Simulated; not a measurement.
# Molecular dynamics of C3H8BN

input.yaml

```yaml
crystal:
  periodic: [false, false, false]
  atoms:
    - { symbol: C, position_ang: [-1.201361, 1.345416, 0.593315] }
    - { symbol: C, position_ang: [-0.299891, 0.408683, 0.235825] }
    - { symbol: C, position_ang: [0.964098, 0.197519, 1.095665] }
    - { symbol: B, position_ang: [-0.534256, -0.461169, -1.0432] }
    - { symbol: "N", position_ang: [0.37836, -1.438274, -1.421411] }
    - { symbol: H, position_ang: [-2.110652, 1.520871, 0.004579] }
    - { symbol: H, position_ang: [-1.080047, 1.979026, 1.483338] }
    - { symbol: H, position_ang: [1.001314, -0.831805, 1.491415] }
    - { symbol: H, position_ang: [0.991463, 0.893106, 1.947748] }
    - { symbol: H, position_ang: [1.877002, 0.353152, 0.495966] }
    - { symbol: H, position_ang: [-1.48559, -0.306733, -1.709678] }
    - { symbol: H, position_ang: [1.25143, -1.653006, -0.897804] }
    - { symbol: H, position_ang: [0.268431, -2.041686, -2.260957] }
basis:
  gaussian: { orbitals: STO-3G }
hamiltonian:
  xc: b3lyp
  dispersion: d4
md:
  timestep: 0.25
  n_steps: 250
  ensemble: nvt_nose_hoover
  temperature: 1000.0
  initial_velocities: maxwell_boltzmann
  seed: 166510
  masses: [{ species: H, mass: 10.0 }]
scf:
  lower_state_search: "off"
```

Launched with:

```bash
$ dft run input.yaml --threads 1 --pin off --max-ram 2048MiB --backend cpu --events-out ev --progress --plain --runs-dir out
```

It starts from a relaxed structure.

Output, in part (one step line in 5, the closing report, with atoms numbered from 0):

```
md step     0: t =     0.00 fs  T =  1000.0 K  F+E_penalty+E_count = -5342.16796212 eV  E_kin = 1.421860 eV  conserved = -5340.74610213 eV  (13 SCF iters)
md step     5: t =     1.25 fs  T =   934.6 K  F+E_penalty+E_count = -5342.07480971 eV  E_kin = 1.328821 eV  conserved = -5340.74599123 eV  (13 SCF iters)
md step    10: t =     2.50 fs  T =   768.5 K  F+E_penalty+E_count = -5341.83837870 eV  E_kin = 1.092709 eV  conserved = -5340.74570189 eV  (13 SCF iters)
md step    15: t =     3.75 fs  T =   579.5 K  F+E_penalty+E_count = -5341.56929522 eV  E_kin = 0.824028 eV  conserved = -5340.74539078 eV  (13 SCF iters)
md step    20: t =     5.00 fs  T =   450.6 K  F+E_penalty+E_count = -5341.38560184 eV  E_kin = 0.640651 eV  conserved = -5340.74523613 eV  (13 SCF iters)
md step    25: t =     6.25 fs  T =   423.4 K  F+E_penalty+E_count = -5341.34681831 eV  E_kin = 0.602041 eV  conserved = -5340.74530382 eV  (13 SCF iters)
md step    30: t =     7.50 fs  T =   481.3 K  F+E_penalty+E_count = -5341.42893738 eV  E_kin = 0.684322 eV  conserved = -5340.74550913 eV  (13 SCF iters)
md step    35: t =     8.75 fs  T =   569.4 K  F+E_penalty+E_count = -5341.55382206 eV  E_kin = 0.809551 eV  conserved = -5340.74571653 eV  (13 SCF iters)
md step    40: t =    10.00 fs  T =   630.2 K  F+E_penalty+E_count = -5341.63974554 eV  E_kin = 0.896101 eV  conserved = -5340.74584082 eV  (13 SCF iters)
md step    45: t =    11.25 fs  T =   628.0 K  F+E_penalty+E_count = -5341.63572477 eV  E_kin = 0.892952 eV  conserved = -5340.74586438 eV  (13 SCF iters)
md step    50: t =    12.50 fs  T =   555.2 K  F+E_penalty+E_count = -5341.53116989 eV  E_kin = 0.789406 eV  conserved = -5340.74579719 eV  (13 SCF iters)
md step    55: t =    13.75 fs  T =   431.0 K  F+E_penalty+E_count = -5341.35348519 eV  E_kin = 0.612752 eV  conserved = -5340.74564760 eV  (13 SCF iters)
md step    60: t =    15.00 fs  T =   298.1 K  F+E_penalty+E_count = -5341.16365990 eV  E_kin = 0.423870 eV  conserved = -5340.74544174 eV  (13 SCF iters)
md step    65: t =    16.25 fs  T =   213.5 K  F+E_penalty+E_count = -5341.04254685 eV  E_kin = 0.303511 eV  conserved = -5340.74527258 eV  (13 SCF iters)
md step    70: t =    17.50 fs  T =   221.7 K  F+E_penalty+E_count = -5341.05374423 eV  E_kin = 0.315274 eV  conserved = -5340.74527303 eV  (14 SCF iters)
md step    75: t =    18.75 fs  T =   322.1 K  F+E_penalty+E_count = -5341.19579831 eV  E_kin = 0.457935 eV  conserved = -5340.74548149 eV  (13 SCF iters)
md step    80: t =    20.00 fs  T =   459.6 K  F+E_penalty+E_count = -5341.39035315 eV  E_kin = 0.653521 eV  conserved = -5340.74576681 eV  (12 SCF iters)
md step    85: t =    21.25 fs  T =   559.0 K  F+E_penalty+E_count = -5341.52995651 eV  E_kin = 0.794809 eV  conserved = -5340.74594178 eV  (13 SCF iters)
md step    90: t =    22.50 fs  T =   572.6 K  F+E_penalty+E_count = -5341.54709322 eV  E_kin = 0.814165 eV  conserved = -5340.74591079 eV  (13 SCF iters)
md step    95: t =    23.75 fs  T =   507.0 K  F+E_penalty+E_count = -5341.45136386 eV  E_kin = 0.720823 eV  conserved = -5340.74571162 eV  (13 SCF iters)
md step   100: t =    25.00 fs  T =   413.4 K  F+E_penalty+E_count = -5341.31611692 eV  E_kin = 0.587760 eV  conserved = -5340.74547971 eV  (13 SCF iters)
md step   105: t =    26.25 fs  T =   352.7 K  F+E_penalty+E_count = -5341.22796499 eV  E_kin = 0.501440 eV  conserved = -5340.74535757 eV  (13 SCF iters)
md step   110: t =    27.50 fs  T =   358.1 K  F+E_penalty+E_count = -5341.23401908 eV  E_kin = 0.509149 eV  conserved = -5340.74538975 eV  (13 SCF iters)
md step   115: t =    28.75 fs  T =   422.7 K  F+E_penalty+E_count = -5341.32407021 eV  E_kin = 0.601058 eV  conserved = -5340.74551253 eV  (13 SCF iters)
md step   120: t =    30.00 fs  T =   514.0 K  F+E_penalty+E_count = -5341.45147469 eV  E_kin = 0.730851 eV  conserved = -5340.74564687 eV  (13 SCF iters)
md step   125: t =    31.25 fs  T =   594.2 K  F+E_penalty+E_count = -5341.56250311 eV  E_kin = 0.844899 eV  conserved = -5340.74575579 eV  (13 SCF iters)
md step   130: t =    32.50 fs  T =   632.1 K  F+E_penalty+E_count = -5341.61282055 eV  E_kin = 0.898747 eV  conserved = -5340.74582086 eV  (13 SCF iters)
md step   135: t =    33.75 fs  T =   609.5 K  F+E_penalty+E_count = -5341.57700004 eV  E_kin = 0.866694 eV  conserved = -5340.74581103 eV  (13 SCF iters)
md step   140: t =    35.00 fs  T =   530.3 K  F+E_penalty+E_count = -5341.46070163 eV  E_kin = 0.754062 eV  conserved = -5340.74569953 eV  (13 SCF iters)
md step   145: t =    36.25 fs  T =   425.7 K  F+E_penalty+E_count = -5341.30871366 eV  E_kin = 0.605330 eV  conserved = -5340.74551528 eV  (13 SCF iters)
md step   150: t =    37.50 fs  T =   345.8 K  F+E_penalty+E_count = -5341.19241555 eV  E_kin = 0.491750 eV  conserved = -5340.74535341 eV  (13 SCF iters)
md step   155: t =    38.75 fs  T =   334.1 K  F+E_penalty+E_count = -5341.17327426 eV  E_kin = 0.474981 eV  conserved = -5340.74531937 eV  (13 SCF iters)
md step   160: t =    40.00 fs  T =   399.5 K  F+E_penalty+E_count = -5341.26382173 eV  E_kin = 0.568050 eV  conserved = -5340.74544752 eV  (13 SCF iters)
md step   165: t =    41.25 fs  T =   507.9 K  F+E_penalty+E_count = -5341.41475804 eV  E_kin = 0.722206 eV  conserved = -5340.74567591 eV  (13 SCF iters)
md step   170: t =    42.50 fs  T =   598.3 K  F+E_penalty+E_count = -5341.53902785 eV  E_kin = 0.850655 eV  conserved = -5340.74587519 eV  (13 SCF iters)
md step   175: t =    43.75 fs  T =   617.5 K  F+E_penalty+E_count = -5341.56147396 eV  E_kin = 0.878018 eV  conserved = -5340.74591470 eV  (13 SCF iters)
md step   180: t =    45.00 fs  T =   555.0 K  F+E_penalty+E_count = -5341.46752075 eV  E_kin = 0.789113 eV  conserved = -5340.74575069 eV  (13 SCF iters)
md step   185: t =    46.25 fs  T =   453.4 K  F+E_penalty+E_count = -5341.31858787 eV  E_kin = 0.644727 eV  conserved = -5340.74547997 eV  (13 SCF iters)
md step   190: t =    47.50 fs  T =   383.3 K  F+E_penalty+E_count = -5341.21506088 eV  E_kin = 0.544997 eV  conserved = -5340.74529280 eV  (13 SCF iters)
md step   195: t =    48.75 fs  T =   393.6 K  F+E_penalty+E_count = -5341.22632953 eV  E_kin = 0.559686 eV  conserved = -5340.74531770 eV  (13 SCF iters)
md step   200: t =    50.00 fs  T =   478.7 K  F+E_penalty+E_count = -5341.34342487 eV  E_kin = 0.680611 eV  conserved = -5340.74551418 eV  (13 SCF iters)
md step   205: t =    51.25 fs  T =   586.5 K  F+E_penalty+E_count = -5341.49190120 eV  E_kin = 0.833973 eV  conserved = -5340.74573571 eV  (13 SCF iters)
md step   210: t =    52.50 fs  T =   656.3 K  F+E_penalty+E_count = -5341.58513604 eV  E_kin = 0.933211 eV  conserved = -5340.74585594 eV  (13 SCF iters)
md step   215: t =    53.75 fs  T =   653.2 K  F+E_penalty+E_count = -5341.57407084 eV  E_kin = 0.928756 eV  conserved = -5340.74581839 eV  (13 SCF iters)
md step   220: t =    55.00 fs  T =   585.3 K  F+E_penalty+E_count = -5341.47106092 eV  E_kin = 0.832226 eV  conserved = -5340.74563824 eV  (13 SCF iters)
md step   225: t =    56.25 fs  T =   499.8 K  F+E_penalty+E_count = -5341.34369542 eV  E_kin = 0.710666 eV  conserved = -5340.74541466 eV  (13 SCF iters)
md step   230: t =    57.50 fs  T =   455.4 K  F+E_penalty+E_count = -5341.27540045 eV  E_kin = 0.647461 eV  conserved = -5340.74530319 eV  (13 SCF iters)
md step   235: t =    58.75 fs  T =   482.0 K  F+E_penalty+E_count = -5341.30838923 eV  E_kin = 0.685374 eV  conserved = -5340.74537390 eV  (13 SCF iters)
md step   240: t =    60.00 fs  T =   562.8 K  F+E_penalty+E_count = -5341.41767733 eV  E_kin = 0.800231 eV  conserved = -5340.74553243 eV  (13 SCF iters)
md step   245: t =    61.25 fs  T =   655.4 K  F+E_penalty+E_count = -5341.54257014 eV  E_kin = 0.931845 eV  conserved = -5340.74564732 eV  (13 SCF iters)
md step   250: t =    62.50 fs  T =   725.1 K  F+E_penalty+E_count = -5341.63382939 eV  E_kin = 1.030930 eV  conserved = -5340.74569287 eV  (13 SCF iters)
Total energy: -5341.63403363 eV, -196.3014300462 hartree
Atom 0 at    -1.186807     1.313728     0.527786 Å, force    -0.242074     2.163443     1.443740 eV/Å
Atom 1 at    -0.359070     0.283264     0.306816 Å, force     1.145008     0.508546     0.435924 eV/Å
Atom 2 at     0.997020     0.194735     1.159313 Å, force    -3.183458    -3.788922    -0.279901 eV/Å
Atom 3 at    -0.596482    -0.565213    -0.946804 Å, force     0.217435    -0.044956    -0.767067 eV/Å
Atom 4 at     0.393414    -1.394746    -1.429682 Å, force    -0.744068    -0.154566    -0.401439 eV/Å
Atom 5 at    -2.148576     1.568419     0.037126 Å, force     0.463260    -0.727818    -0.266841 eV/Å
Atom 6 at    -0.925091     2.112488     1.280484 Å, force    -0.206668    -0.841337    -0.421015 eV/Å
Atom 7 at     1.020206    -0.921969     1.558992 Å, force     0.291562     2.727522    -0.435601 eV/Å
Atom 8 at     0.937546     0.924118     1.945428 Å, force     0.264444     0.478109     1.026469 eV/Å
Atom 9 at     1.859315     0.343803     0.547948 Å, force     1.192946     0.310347    -0.861753 eV/Å
Atom 10 at    -1.474596    -0.414676    -1.705421 Å, force    -0.465202     0.038203     0.443770 eV/Å
Atom 11 at     1.283454    -1.579926    -0.950989 Å, force     0.580595    -0.394005     0.011334 eV/Å
Atom 12 at     0.221330    -1.875785    -2.334589 Å, force     0.686219    -0.274566     0.072379 eV/Å
Dipole moment:     0.301203    -0.228058    -0.098581 e Å
```

All steps were run. The conserved energy stayed within 0.067 meV per atom of its start (net change 0.031 meV per atom), so the integration is sound. The mean temperature of the second half is 48 % below the set value. A run of 0.062 ps of so small a system gives no equilibrium averages. Limits of this set-up: minimal basis.

The same pairs are bonded in the first frame and the last. Pairs count as bonded within 1.25 times the sum of covalent radii (0.12 Å more for H–H).

Last frame:

```xyz
13
Properties=species:S:1:pos:R:3
C -1.187 1.314 0.528
C -0.359 0.283 0.307
C 0.997 0.195 1.159
B -0.597 -0.565 -0.947
N 0.393 -1.395 -1.430
H -2.149 1.568 0.037
H -0.925 2.112 1.280
H 1.020 -0.922 1.559
H 0.938 0.924 1.945
H 1.859 0.344 0.548
H -1.475 -0.415 -1.705
H 1.284 -1.580 -0.951
H 0.221 -1.876 -2.335
```

Run time: 11 min on 1 thread of Arm Neoverse N1, on a shared host, peak memory 0.098 GiB.
